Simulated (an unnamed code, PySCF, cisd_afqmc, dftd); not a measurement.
Species: C2H3N, charge 0, singlet. C2H3N (SMILES [C-]#[N+]C).
B3LYP-D3(BJ)/def2-TZVP minimum from the unnamed code:
```xyz
6

C     -1.1048     0.0069    -0.0265
N      0.3127    -0.0019     0.0075
C      1.4768    -0.0092     0.0354
H     -1.4600    -0.6890    -0.7861
H     -1.4990    -0.2921     0.9445
H     -1.4620     1.0085    -0.2642
```

Property: enthalpy of formation at 298 K (by atomisation, with ideal-gas terms from PySCF's Hessian at B3LYP-D3(BJ)/def2-TZVP and the atoms' measured values of the G2/97 table; no spin-orbit terms), in kcal/mol. Open shells are spin-unrestricted; no spin-orbit coupling. Cores are frozen in correlated methods. Rows without X2C or -DK are non-relativistic. AFQMC is phaseless with a CISD trial state; ± is one standard error, without the phaseless bias. Outlying blocks are dropped, and bars are widened where a walk drifts. Over all cases where full CI ran beside it in this data, AFQMC minus full CI had a median of +0.1 mEh and passed +0.4 mEh in a tenth of the cases. CBS(X,Y): correlation extrapolated as X^-3, Hartree-Fock from the larger set (Q,5: extrapolated as (X+1)exp(-9√X)). A bracket is a step between two methods taken in the basis named. The functionals are non-relativistic, so their misses hold any scalar relativity. Double hybrids freeze cores in their MP2 part. 'core' is core correlation in cc-pwCVTZ, 'X2C' scalar relativity in cc-pVTZ-DK, both at CCSD(T). For partners of very few electrons the exact lower level stands in for a higher one.

Measured: 39.1 kcal/mol, 163.5 kJ/mol (CRC Handbook, as tabulated in the package chemicals); atomic spin-orbit terms, which the calculations lack, would raise the computed values.

```
level                                                                                   program  enthalpy of formation at 298 K (kcal/mol)  error against that value
--------------------------------------------------------------------------  -------------------  -----------------------------------------  ------------------------
PBE-D3(BJ)/def2-TZVPD                                                           unnamed + dftd3                                       22.1                     -17.0
PBE/def2-TZVPD                                                                          unnamed                                       23.9                     -15.2
r2SCAN-D4/def2-TZVPD                                                            unnamed + dftd4                                       45.7                       6.6
r2SCANh-D4/def2-TZVPD                                                           unnamed + dftd4                                       50.8                      11.7
B2PLYP/def2-TZVPD                                                                       unnamed                                       46.4                       7.3
CCSD/cc-pVDZ                                                                            unnamed                                      101.6                      62.5
CCSD(T)/cc-pVDZ                                                                         unnamed                                       93.2                      54.1
CCSDT(Q)/cc-pVDZ                                                                        unnamed                                       92.5                      53.4
CCSDT(Q)/cc-pVTZ                                                                        unnamed                                       60.9                      21.8
AFQMC/CISD/cc-pVDZ                                                                   cisd_afqmc                                 92.4 ± 0.3                      53.3
AFQMC/CISD/cc-pVTZ                                                                   cisd_afqmc                                 60.7 ± 0.3                      21.6
CCSD(T)/CBS(cc-pVQZ,cc-pV5Z) + [CCSDT(Q) - CCSD(T)]/cc-pVDZ + core + X2C                unnamed                                       42.2                       3.1
CCSD(T)/CBS(cc-pVQZ,cc-pV5Z) + [AFQMC/CISD - CCSD(T)]/cc-pVTZ + core + X2C  unnamed + cisd_afqmc                                 42.5 ± 0.3                       3.4
CCSD(T)/CBS(cc-pVQZ,cc-pV5Z) + [CCSDT(Q) - CCSD(T)]/cc-pVTZ + core + X2C                unnamed                                       42.6                       3.5
```

The highest level lies far from the tabulated value, which was not checked at its source. Methyl isocyanide has a closed-shell ground state and a single conformer, and the three composite levels agree closely, so the tabulated value is probably too low. Differences of a few kcal/mol from it therefore don't show which level is better.
